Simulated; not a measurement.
Coupled-cluster diagnostics for NbTe2⁺.

Geometry of the singlet (r2SCAN-D4/def2-TZVP):

```xyz
3

Nb   -0.701    1.210    0.405
Te   -0.707   -1.359    0.218
Te    1.408    0.149   -0.623
```

In the def2 sets Nb, Te take a core potential; there is no spin–orbit coupling. Correlated methods freeze 8 core orbitals; core or outer-core shells of Nb, Te are correlated, in sets that lack core-valence functions. No other spin state of charge 1 was run. The geometry of the singlet was relaxed on an unsound state (restricted singlet whose occupied levels cross empty ones at other levels, untested at these). Another isomer (triplet) lies 0.93 eV lower at PBE0-D4/def2-TZVP; other spin states weren't run for this one.

Task: Estimate the CCSD(T) correlation energy, the shares of MP2 and (T), T1 and the reference's ⟨S²⟩ for: charge 1, singlet, own geometry in def2-TZVPP; and the rough time on 4 threads of Arm Neoverse V2 on a shared host.

Result: 
```csv
state,basis,correlation (eV),MP2 share (%),(T) share (%),T1,⟨S²⟩ (pure),wall time,remarks
"charge 1, singlet, own geometry",def2-TZVPP,-35.398,100.8,4.4,0.040,0.00 (0.00),99 s,restricted SCF unstable
```
Customary marks for T1 are 0.02 (closed shells), 0.045 (open shells) and about 0.05 (3d metals). T1 exceeds 0.02 in 1 of 1 rows and 0.045 in 0; the higher it lies, the less the single-reference result can be trusted.
